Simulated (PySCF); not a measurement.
At⁺ (astatine, charge +1) across methods

[Xe] 4f14 5d10 6s1 6p5, high-spin 3P determinant (an excited configuration). Calculation: PySCF 2.14, in aug-cc-pwCVTZ-PP with ECP60MDF (8s7p6d4f1g, 96 functions); scalar relativity through the core potential.

| method | E (hartree) | mean ε 6s α (eV) | mean ε 6p α (eV) | mean ε 6p β (eV) | Σ⟨r²⟩ (bohr²) | ⟨S²⟩ |
| --- | --- | --- | --- | --- | --- | --- |
| LDA | -261.2833 | -29.618 | -15.919 | -14.753 | 58.97 | 2.002 |
| PBE | -261.6343 | -29.374 | -15.802 | -14.517 | 58.98 | 2.004 |
| LC-wPBE | -261.6411 | -35.098 | -19.833 | -17.768 | 58.73 | 2.005 |
| wB97X-V | -261.5780 | -34.447 | -19.349 | -17.538 | 58.98 | 2.004 |
| M06 | -261.6197 | -30.921 | -16.633 | -15.035 | 59.39 | 2.003 |
| PBE0 | -261.6129 | -31.640 | -17.132 | -15.339 | 58.99 | 2.006 |
| r2SCAN | -261.7261 | -30.329 | -16.303 | -14.615 | 58.91 | 2.010 |
| UHF | -260.50701 | -37.436 | -20.317 | -16.591 | 59.99 | 2.021 |
| M06-L | -261.7405 | -29.370 | -15.583 | -14.279 | 59.35 | 2.004 |

Energies and moments cover only the electrons outside the core potential. Spin-orbit coupling, absent here, splits the open shell strongly.
